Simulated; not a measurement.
Molecule: CH$_{3}$N (charge 0, singlet). 
Structure (B3LYP-D3(BJ)/def2-TZVP minimum search):
```xyz
5

C     -0.5561     0.1803     0.0310
N      0.6007    -0.3213    -0.0448
H     -1.4210    -0.4825    -0.0049
H     -0.7700     1.2493     0.1322
H      1.3223     0.4006     0.0002
```

Wanted: vertical ionisation energy (to the doublet state of charge +1; each state is the SCF solution reached for its spin; the UHF <S^2> is 0.88 for the doublet (pure: 0.75)), in eV. Cores are frozen in MP2, double hybrids, RPA and coupled cluster. Open shells: UHF or UKS. Spin-orbit coupling is left out. Non-relativistic. Basis-set limits of correlation are two-point, X^-3; Hartree-Fock from the larger set.

```json
[
 {"level": "HF/aug-cc-pVDZ", "program": "unnamed code", "vertical ionisation energy (eV)": "9.31"},
 {"level": "HF/def2-SVPD", "program": "unnamed code", "vertical ionisation energy (eV)": "9.30"},
 {"level": "SVWN5/def2-TZVPD", "program": "unnamed code", "vertical ionisation energy (eV)": "10.62"},
 {"level": "PBE/def2-TZVPD", "program": "unnamed code", "vertical ionisation energy (eV)": "10.48"}
]
```

Task: Predict the CCSD(T)/CBS(def2-TZVPPD,def2-QZVPPD) result.

Result: 10.73 eV
